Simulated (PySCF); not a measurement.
Substituent effects on chemical shifts

Parent skeleton `[CH3:1][CH:2]([CH3:3])[SiH:4]([CH3:5])[CH3:6]`; one hydrogen on atom 5 is replaced by X. Hydrogens on one atom are averaged.

PySCF calculation with geometry from GFN2-xTB and shielding tensors at PBE0/pcSseg-1 (GIAO); fast rotation and ring inversion assumed for equivalent nuclei, one computed conformer, no relativistic terms, gas phase.

References, each an isolated molecule treated in the same way: ¹³C (σref 186.93), ²⁹Si (σref 349.16), ¹H (σref 31.72) against TMS.

Parent (X = H): C1 20.9, C2 19.3, C3 20.9, Si4 -9.6, C5 -4.7, C6 -4.7, H(C1) 1.08, H(C2) 0.69, H(C3) 1.08 ppm. Effects are Δδ = δ(X) − δ(H), positive for deshielding.

(1) Give Δδ (ppm) for X = CH2OCH3, ethynyl, allyl, CONH2, isopropenyl.

(2) Which position responds most, and to which substituents?

## Answers

(1) 
```tsv
X	SMILES	C1	C2	C3	Si4	C5	C6	H(C1)	H(C2)	H(C3)
CH2OCH3	COCC[Si@H](C)C(C)C	+0.2	-0.1	+0.4	+0.1	+20.7	-3.2	-0.07	-0.10	-0.05
ethynyl	C#CC[Si@H](C)C(C)C	-0.5	-3.5	-0.8	+2.2	+8.0	-2.3	+0.03	+0.59	+0.00
allyl	C=CCC[Si@@H](C)C(C)C	+0.1	-1.0	+0.2	+5.4	+21.3	-2.6	+0.00	+0.04	+0.01
CONH2	CC(C)[Si@H](C)CC(N)=O	-0.9	-3.5	-3.0	-0.4	+31.1	-3.9	-0.04	+0.47	+0.18
isopropenyl	C=C(C)C[Si@H](C)C(C)C	-2.5	-5.5	-0.7	-3.3	+33.0	-4.7	-0.10	+0.43	-0.04
```

(2) C5: from +8.0 ppm with ethynyl to +33.0 ppm with isopropenyl.

Run times: 6 timed runs behind this (PBE0/pcSseg-1 NMR shielding; inputs of 20 to 27 atoms) needed 45 s to 2.3 min of wall time each (median 1.8 min), on one thread of Arm Neoverse N1. The hosts were shared with other jobs, which can slow a run.
